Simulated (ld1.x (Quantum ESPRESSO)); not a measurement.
**Yb: TM pseudisation with BLYP, scalar-relativistic reference atom.**

- Element: Yb
- Generator: ld1.x (Quantum ESPRESSO) 7.5
- Type: norm-conserving Troullier–Martins (Kleinman–Bylander form)
- Functional: BLYP
- Relativity: scalar-relativistic
- Frozen core: [Kr] 4d10
- Valence charge: 24
- Reference configuration: 4f14 5s2 5p6 5d0 6s0 6p0 (charge +2)
- Partial waves: 5p (bound): rc 2.00 bohr; 5d (bound, empty): rc 3.05 bohr; 4f (bound): rc 1.25 bohr; 5s (bound): rc 2.10 bohr
- Local potential: the s channel
- Core correction: none

All-electron outer shells of the reference configuration (BLYP, scalar-relativistic, ld1.x):

| shell | level (eV) | outermost node (bohr) | outermost maximum (bohr) |
| --- | --- | --- | --- |
| 4p | -352.61 | 0.26 | 0.48 |
| 4d | -192.37 | 0.24 | 0.49 |
| 5s | -69.61 | 0.58 | 1.07 |
| 5p | -42.03 | 0.62 | 1.24 |
| 4f | -17.53 | – | 0.49 |
| 6s | -15.55 | 1.45 | 2.90 |
| 5d | -13.49 | 0.70 | 1.89 |
| 6p | -10.73 | 1.75 | 3.58 |

Calculated quality:

```
Cutoffs needed      : 300 Ry and over 300 Ry (the cutoffs (Ry, on a coarse ladder) from which the occupation-weighted sum of valence levels, in a spherical-Bessel basis at the reference potential, stays within 10 and 1 mRy of its value at 400 Ry)
Ghost test          : no extra level below or beside the all-electron valence levels (p, d, f, s tested) (spherical-Bessel basis up to 400 Ry, 20 bohr box)
Configuration tests : 4 of 7 tests not solved or not reliable; not counted: 4f14 5s2 5p5 5d0 6s2 6p0 (pseudo-atom not self-consistent, printed error -6372 eV); 4f14 5s2 5p6 5d0 6s2 6p0 (pseudo-atom not self-consistent, printed error -6368 eV); 4f13 5s2 5p6 5d1 6s2 6p0 (pseudo-atom not self-consistent, printed error -6298 eV); 1 more
```

Generation and tests took about 11 s on one core of a shared server CPU.
